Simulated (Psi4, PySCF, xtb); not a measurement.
Intermolecular potential of ClF ··· H2Se (SMILES FCl and [SeH2]). Monomers: optimised at B3LYP-D3(BJ) (def2-TZVP), held rigid. Orientation: a random orientation, not optimised. Only R, the distance of the centres of mass, is varied, so the lowest point isn't the relaxed dimer.

Geometry at R = 4.26 Å (first 2 atoms: monomer A):
```
5

F      0.8205     0.0000     0.0000
Cl    -0.8205     0.0000     0.0000
Se    -2.3640    -2.8138     2.3616
H     -3.1681    -2.1459     3.3957
H     -3.1216    -4.0625     2.5320
```

Levels: RKS-BP86/6-31G* = PySCF with restricted BP86/6-31G*, spherical d, no counterpoise correction; PBE-D3(BJ)/def2-TZVP, counterpoise-corrected (Psi4); HF/aug-cc-pVTZ, counterpoise-corrected (Psi4); GFN1-xTB (xtb); SAPT0/jun-cc-pVDZ, frozen core (Psi4).

Interaction energies in kJ/mol (negative: bound); R is the distance of the centres of mass, d the Cl2···Se3 distance.

```json
[
 {"R / Å": "3.67", "d / Å": "3.40", "RKS-BP86/6-31G*": "4.01", "PBE-D3(BJ)/def2-TZVP": "-2.22", "HF/aug-cc-pVTZ": "11.11", "GFN1-xTB": "-1.44", "SAPT0/jun-cc-pVDZ": "5.30"},
 {"R / Å": "3.89", "d / Å": "3.62", "RKS-BP86/6-31G*": "1.46", "PBE-D3(BJ)/def2-TZVP": "-3.83", "HF/aug-cc-pVTZ": "5.24", "GFN1-xTB": "-1.63", "SAPT0/jun-cc-pVDZ": "1.22"},
 {"R / Å": "4.05", "d / Å": "3.78", "RKS-BP86/6-31G*": "0.63", "PBE-D3(BJ)/def2-TZVP": "-4.07", "HF/aug-cc-pVTZ": "2.89", "GFN1-xTB": "-1.59", "SAPT0/jun-cc-pVDZ": "-0.18"},
 {"R / Å": "4.26", "d / Å": "3.98", "RKS-BP86/6-31G*": "0.19", "PBE-D3(BJ)/def2-TZVP": "-3.82", "HF/aug-cc-pVTZ": "1.18", "GFN1-xTB": "-1.45", "SAPT0/jun-cc-pVDZ": "-0.99"},
 {"R / Å": "4.45", "d / Å": "4.17", "RKS-BP86/6-31G*": "0.07", "PBE-D3(BJ)/def2-TZVP": "-3.35", "HF/aug-cc-pVTZ": "0.40", "GFN1-xTB": "-1.32", "SAPT0/jun-cc-pVDZ": "-1.20"},
 {"R / Å": "4.62", "d / Å": "4.34", "RKS-BP86/6-31G*": "0.06", "PBE-D3(BJ)/def2-TZVP": "-2.89", "HF/aug-cc-pVTZ": "0.03", "GFN1-xTB": "-1.20", "SAPT0/jun-cc-pVDZ": "-1.21"},
 {"R / Å": "4.96", "d / Å": "4.68", "RKS-BP86/6-31G*": "0.07", "PBE-D3(BJ)/def2-TZVP": "-2.04", "HF/aug-cc-pVTZ": "-0.25", "GFN1-xTB": "-0.97", "SAPT0/jun-cc-pVDZ": "-1.03"},
 {"R / Å": "5.24", "d / Å": "4.96", "RKS-BP86/6-31G*": "0.05", "PBE-D3(BJ)/def2-TZVP": "-1.48", "HF/aug-cc-pVTZ": "-0.28", "GFN1-xTB": "-0.81", "SAPT0/jun-cc-pVDZ": "-0.85"},
 {"R / Å": "5.79", "d / Å": "5.51", "RKS-BP86/6-31G*": "-0.03", "PBE-D3(BJ)/def2-TZVP": "-0.77", "HF/aug-cc-pVTZ": "-0.23", "GFN1-xTB": "-0.53", "SAPT0/jun-cc-pVDZ": "-0.55"},
 {"R / Å": "6.46", "d / Å": "6.17", "RKS-BP86/6-31G*": "-0.09", "PBE-D3(BJ)/def2-TZVP": "-0.37", "HF/aug-cc-pVTZ": "-0.16", "GFN1-xTB": "-0.30", "SAPT0/jun-cc-pVDZ": "-0.34"},
 {"R / Å": "7.48", "d / Å": "7.19", "RKS-BP86/6-31G*": "-0.08", "PBE-D3(BJ)/def2-TZVP": "-0.15", "HF/aug-cc-pVTZ": "-0.09", "GFN1-xTB": "-0.14", "SAPT0/jun-cc-pVDZ": "-0.18"},
 {"R / Å": "8.74", "d / Å": "8.45", "RKS-BP86/6-31G*": "-0.05", "PBE-D3(BJ)/def2-TZVP": "-0.07", "HF/aug-cc-pVTZ": "-0.05", "GFN1-xTB": "-0.06", "SAPT0/jun-cc-pVDZ": "-0.10"}
]
```

Lowest grid point: RKS-BP86/6-31G* -0.09 kJ/mol at R = 6.46 Å; PBE-D3(BJ)/def2-TZVP -4.07 kJ/mol at R = 4.05 Å; HF/aug-cc-pVTZ -0.28 kJ/mol at R = 5.24 Å; GFN1-xTB -1.63 kJ/mol at R = 3.89 Å; SAPT0/jun-cc-pVDZ -1.21 kJ/mol at R = 4.62 Å.
